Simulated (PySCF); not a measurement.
**Multinuclear NMR of C4H9ClSi**

Bonds (- single, = double, # triple, : aromatic): Si1-C2 1.901 Å, C2-C3 1.543 Å, C3-C4 1.528 Å, C4-Cl5 1.779 Å, C4-C6 1.528 Å, C6-C2 1.542 Å. Si1 carries H7, H8, H9; C2 carries H10; C3 carries H11, H12; C4 carries H13; C6 carries H14, H15. Stereochemistry as in [SiH3][C@H]1C[C@H](Cl)C1. H12, H14 are cis to Si1 on the ring; H11, H15 are trans to Si1 on the ring.

PySCF calculation with GFN2-xTB structure and shielding tensors at PBE0/pcSseg-1 (GIAO); single conformer, non-relativistic, in vacuum, one averaged value for each set of equivalent atoms.

Q: Predict the ²⁹Si NMR data.

A: 
```csv
atoms,environment,σ (ppm),δ (ppm)
Si1,"silicon bonded to C, 3 H",413.0,-59.5
```

Shieldings were converted by a linear fit to measured shifts: ²⁹Si (scatter 8.9 ppm rms, 25.8 ppm with the 6 outliers that the fit left out vs TMS, solution or neat liquid). A few per cent of atoms miss by over 2 rms, more outside the fitted compound classes.

On a 300 MHz spectrometer ²⁹Si resonates near 59.6 MHz, so 1 ppm is 59.6 Hz.

The PBE0/pcSseg-1 NMR shielding run behind this (15 atoms in its input) took 47 s of wall time on one thread of Arm Neoverse N1, with a peak memory of 0.74 GiB. The host was shared, so the time is rough.
